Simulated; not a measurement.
Molecular dynamics of BF2H5O2

input.yaml

```yaml
crystal:
  periodic: [false, false, false]
  atoms:
    - { symbol: B, position_ang: [-0.4996, -0.1508, -0.3834] }
    - { symbol: H, position_ang: [-0.3597, -0.345, 1.1136] }
    - { symbol: O, position_ang: [-0.383, -1.3878, -0.9016] }
    - { symbol: O, position_ang: [-1.4534, 0.7376, -0.7267] }
    - { symbol: H, position_ang: [1.6287, 0.4665, 0.4809] }
    - { symbol: F, position_ang: [0.9912, 0.6241, -0.5209] }
    - { symbol: H, position_ang: [0.5142, -0.2239, 1.5413] }
    - { symbol: F, position_ang: [1.664, 0.1391, 1.6318] }
    - { symbol: H, position_ang: [-0.7716, -1.5069, -1.7663] }
    - { symbol: H, position_ang: [-1.3308, 1.6472, -0.4687] }
magnetization:
  spin_polarized: true
basis:
  gaussian: { orbitals: def2-SVP }
hamiltonian:
  xc: pbe
  dispersion: d4
md:
  timestep: 0.5
  n_steps: 150
  ensemble: nve
  temperature: 300.0
  initial_velocities: maxwell_boltzmann
  seed: 99198
```

Run as:

```bash
$ dft run input.yaml --threads 2 --pin off --max-ram 3072MiB --backend cpu --events-out ev --progress --plain --runs-dir out
```

It starts from a rough guess of a transition structure, not a stationary point.

Output, in part (step lines, the closing report, with atoms numbered from 0):

```
md step     0: t =     0.00 fs  T =   300.0 K  F+E_penalty+E_count = -10269.16523773 eV  E_kin = 0.310224 eV  conserved = -10268.85501373 eV  (29 SCF iters)
[... lines left out ...]
Total energy: -10270.15670432 eV, -377.4212975216 hartree
Atom 0 at    -0.324970     0.010429    -0.852780 Å, force     0.036458    -0.591961    -1.110266 eV/Å
Atom 1 at    -2.287858    -0.889965     4.168349 Å, force    -1.461130     0.268850     0.052019 eV/Å
Atom 2 at    -0.369465    -1.329296    -1.000624 Å, force     0.631176    -1.335913    -0.480329 eV/Å
Atom 3 at    -1.461777     0.705617    -0.685819 Å, force    -0.779352     1.315181     1.141759 eV/Å
Atom 4 at     1.731140     0.182343     1.189078 Å, force     0.152171     0.021399    -0.055615 eV/Å
Atom 5 at     0.876405     0.630147    -1.062176 Å, force    -0.228478    -0.303784     0.819505 eV/Å
Atom 6 at    -1.570949    -1.023370     4.143067 Å, force     1.470712    -0.264448    -0.060797 eV/Å
Atom 7 at     1.901515     0.134339     2.108312 Å, force    -0.196059     0.005210    -0.193515 eV/Å
Atom 8 at    -1.096810    -1.951456    -1.245048 Å, force     0.390671     1.275077     0.557274 eV/Å
Atom 9 at    -1.362348     1.546106    -0.177439 Å, force    -0.016169    -0.389612    -0.670034 eV/Å
Dipole moment:    -0.480500     0.016740    -0.255850 e Å
```

The steps, from the saved trajectory:

```json
{"time (fs)": "0.0", "T (K)": "300", "potential energy less start (eV)": "0.000", "conserved less start (meV/atom)": "0.00"}
{"time (fs)": "2.5", "T (K)": "270", "potential energy less start (eV)": "0.031", "conserved less start (meV/atom)": "-0.03"}
{"time (fs)": "5.0", "T (K)": "256", "potential energy less start (eV)": "0.045", "conserved less start (meV/atom)": "0.04"}
{"time (fs)": "7.5", "T (K)": "350", "potential energy less start (eV)": "-0.053", "conserved less start (meV/atom)": "-0.05"}
{"time (fs)": "10.0", "T (K)": "407", "potential energy less start (eV)": "-0.110", "conserved less start (meV/atom)": "0.03"}
{"time (fs)": "12.5", "T (K)": "584", "potential energy less start (eV)": "-0.294", "conserved less start (meV/atom)": "-0.07"}
{"time (fs)": "15.0", "T (K)": "710", "potential energy less start (eV)": "-0.424", "conserved less start (meV/atom)": "-0.01"}
{"time (fs)": "17.5", "T (K)": "820", "potential energy less start (eV)": "-0.538", "conserved less start (meV/atom)": "-0.05"}
{"time (fs)": "20.0", "T (K)": "828", "potential energy less start (eV)": "-0.546", "conserved less start (meV/atom)": "-0.01"}
{"time (fs)": "22.5", "T (K)": "858", "potential energy less start (eV)": "-0.578", "conserved less start (meV/atom)": "-0.08"}
{"time (fs)": "25.0", "T (K)": "922", "potential energy less start (eV)": "-0.642", "conserved less start (meV/atom)": "0.04"}
{"time (fs)": "27.5", "T (K)": "1148", "potential energy less start (eV)": "-0.878", "conserved less start (meV/atom)": "-0.10"}
{"time (fs)": "30.0", "T (K)": "1353", "potential energy less start (eV)": "-1.091", "conserved less start (meV/atom)": "-0.22"}
{"time (fs)": "32.5", "T (K)": "1356", "potential energy less start (eV)": "-1.092", "conserved less start (meV/atom)": "0.02"}
{"time (fs)": "35.0", "T (K)": "1373", "potential energy less start (eV)": "-1.111", "conserved less start (meV/atom)": "-0.20"}
{"time (fs)": "37.5", "T (K)": "1210", "potential energy less start (eV)": "-0.942", "conserved less start (meV/atom)": "-0.10"}
{"time (fs)": "40.0", "T (K)": "1032", "potential energy less start (eV)": "-0.756", "conserved less start (meV/atom)": "0.09"}
{"time (fs)": "42.5", "T (K)": "1068", "potential energy less start (eV)": "-0.796", "conserved less start (meV/atom)": "-0.14"}
{"time (fs)": "45.0", "T (K)": "1104", "potential energy less start (eV)": "-0.831", "conserved less start (meV/atom)": "0.07"}
{"time (fs)": "47.5", "T (K)": "1273", "potential energy less start (eV)": "-1.006", "conserved less start (meV/atom)": "-0.02"}
{"time (fs)": "50.0", "T (K)": "1415", "potential energy less start (eV)": "-1.154", "conserved less start (meV/atom)": "-0.13"}
{"time (fs)": "52.5", "T (K)": "1389", "potential energy less start (eV)": "-1.126", "conserved less start (meV/atom)": "0.02"}
{"time (fs)": "55.0", "T (K)": "1264", "potential energy less start (eV)": "-0.997", "conserved less start (meV/atom)": "-0.04"}
{"time (fs)": "57.5", "T (K)": "1122", "potential energy less start (eV)": "-0.850", "conserved less start (meV/atom)": "-0.02"}
{"time (fs)": "60.0", "T (K)": "1091", "potential energy less start (eV)": "-0.817", "conserved less start (meV/atom)": "0.12"}
{"time (fs)": "62.5", "T (K)": "1245", "potential energy less start (eV)": "-0.979", "conserved less start (meV/atom)": "-0.12"}
{"time (fs)": "65.0", "T (K)": "1275", "potential energy less start (eV)": "-1.009", "conserved less start (meV/atom)": "-0.05"}
{"time (fs)": "67.5", "T (K)": "1218", "potential energy less start (eV)": "-0.949", "conserved less start (meV/atom)": "0.05"}
{"time (fs)": "70.0", "T (K)": "1253", "potential energy less start (eV)": "-0.988", "conserved less start (meV/atom)": "-0.17"}
{"time (fs)": "72.5", "T (K)": "1199", "potential energy less start (eV)": "-0.929", "conserved less start (meV/atom)": "0.07"}
{"time (fs)": "75.0", "T (K)": "1258", "potential energy less start (eV)": "-0.991", "conserved less start (meV/atom)": "-0.06"}
```

The run went to its last step. The conserved energy stayed within 0.22 meV per atom of its start (net change -0.064 meV per atom), so the integration is sound. The system heated up, since it started high on the potential surface and ran downhill. A run of 0.075 ps of so small a system gives no equilibrium averages. The orbitals stay closed-shell, which can raise the energy where a bond breaks towards radicals; this wasn't checked here.

The step under study would form B1–F6, H5–F8, H2–H7 and break B1–H2, H5–F6, H7–F8. These pairs go: B1–F6 1.69 → 1.37 Å, H5–F8 1.20 → 0.94 Å, H2–H7 0.98 → 0.73 Å, B1–H2 1.52 → 5.47 Å, H5–F6 1.20 → 2.45 Å, H7–F8 1.21 → 4.19 Å. In the last frame they stand as after the step (other bonds may differ from the relaxed reactants and products). It ends as BFH2O2 + FH + H2. Pairs count as bonded within 1.25 times the sum of covalent radii (0.12 Å more for H–H).

Last frame:

```xyz
10
Properties=species:S:1:pos:R:3
B -0.325 0.010 -0.853
H -2.288 -0.890 4.168
O -0.369 -1.329 -1.001
O -1.462 0.706 -0.686
H 1.731 0.182 1.189
F 0.876 0.630 -1.062
H -1.571 -1.023 4.143
F 1.901 0.134 2.108
H -1.097 -1.952 -1.245
H -1.362 1.546 -0.177
```

Time of the run: 13 min on 2 CPU threads of a shared host.
